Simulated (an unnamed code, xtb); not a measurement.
Two isomers of C4H5BOSe

Structure I is `Bc1cc(O)c[se]1`, a singlet and structure II is `Bc1[se]ccc1O`, a singlet. Both are isolated molecules in the gas phase, relaxed with r2SCAN-D4/def2-SVP; the shapes shown needn't be the lowest conformers.

I (Å):

```yaml
atoms:
  - { symbol: C, position_ang: [-0.8352, -0.6992, -1.6442] }
  - { symbol: C, position_ang: [0.4657, -0.7346, -1.1550] }
  - { symbol: C, position_ang: [1.0019, 0.5051, -0.7196] }
  - { symbol: C, position_ang: [0.1350, 1.5814, -0.8495] }
  - { symbol: B, position_ang: [-1.6905, -1.8345, -2.1815] }
  - { symbol: O, position_ang: [2.2637, 0.5548, -0.2296] }
  - { symbol: Se, position_ang: [-1.4896, 1.0684, -1.5642] }
  - { symbol: H, position_ang: [-1.2290, -2.9518, -2.2136] }
  - { symbol: H, position_ang: [-2.8163, -1.6325, -2.5729] }
  - { symbol: H, position_ang: [1.0461, -1.6599, -1.1063] }
  - { symbol: H, position_ang: [2.4719, 1.4646, 0.0201] }
  - { symbol: H, position_ang: [0.3452, 2.6176, -0.5762] }
```

II (Å):

```xyz
12

C    -0.0001   -0.8554   -1.7548
C    -1.3856    1.3573   -1.6567
C    -0.4318    1.2483   -0.6705
C     0.3248    0.0404   -0.7236
B     0.6031   -2.2001   -2.0821
O     1.3025   -0.2528    0.1526
Se   -1.4071   -0.1097   -2.7741
H     1.5008   -2.6359   -1.4022
H     0.1919   -2.8425   -3.0212
H    -2.0700    2.1955   -1.7982
H    -0.2688    2.0210    0.0878
H     1.3865    0.4717    0.7865
```

Energies in hartree; the thermal terms are from GFN2-xTB frequencies at re-optimised GFN2-xTB minima (ideal gas, soft modes damped towards free rotors, one conformer each, 298.15 K, 1 atm) and include the zero-point energy:

```
                               I            II
E, CCSD(T)/def2-SVP  −2654.338630  −2654.342023
    E, MP2/def2-SVP  −2654.265216  −2654.267732
  E, MP2/def2-TZVPP  −2655.073066  −2655.074525
  zero-point energy      0.077780      0.077857
       H(298 K) − E      0.086126      0.086159
       G(298 K) − E      0.045803      0.045928
```

Task: Correct the CCSD(T) difference for the basis set by the MP2 change, then work out ΔE, ΔE₀, ΔH and ΔG for I → II in kcal/mol (1 Eh = 627.51 kcal/mol) and the equilibrium ratio [II]/[I].

Result: 1. Differences II − I: CCSD(T) −0.003393, MP2 in the small set −0.002516, MP2 in the large set −0.001459 Eh.
2. ΔE = −0.003393 + (−0.001459 − (−0.002516)) = −0.002336 Eh = −1.47 kcal/mol.
3. ΔE₀ = ΔE + ΔZPE = −0.002336 + (+0.000077) Eh = −1.42 kcal/mol.
4. ΔH = ΔE + (+0.000033) Eh = −1.45 kcal/mol.
5. ΔG = ΔE + (+0.000125) Eh = −1.39 kcal/mol, so ΔS = (ΔH − ΔG)/T = −0.8 J/(mol K).
6. kT = 0.9442 mEh, so K = [II]/[I] = exp(−ΔG/kT) = exp(+2.34) ≈ 10.

Structure II is favoured at this temperature. An error of 1 kcal/mol in ΔG would change K by a factor of 5.4. Mirror images and further conformers aren't counted.

As drawn, both hold the same kinds of bond in the same numbers.

Other levels gave ΔE = −0.5 (GFN2-xTB); −3.4 (HF/STO-3G, GFN2-xTB geometries); −2.5 (r2SCAN-D4/def2-SVP//GFN2-xTB); −2.5 (r2SCAN-D4/def2-SVP); −2.6 (HF/def2-SVP); −1.6 (MP2/def2-SVP); −2.1 (CCSD(T)/def2-SVP) kcal/mol. The correlated steps freeze 15 core orbitals; the filled d shell of Se is correlated, in a basis made for valence electrons. Programs: unnamed code, xtb 6.7.1.

Wall times with 12 atoms in the input: unnamed code (10 runs), 1.1 s to 2.2 min each. They ran on 2 threads of AMD EPYC (Zen 3). Each time covers all that its run computed. The hosts were shared, and the unnamed code was a development build.
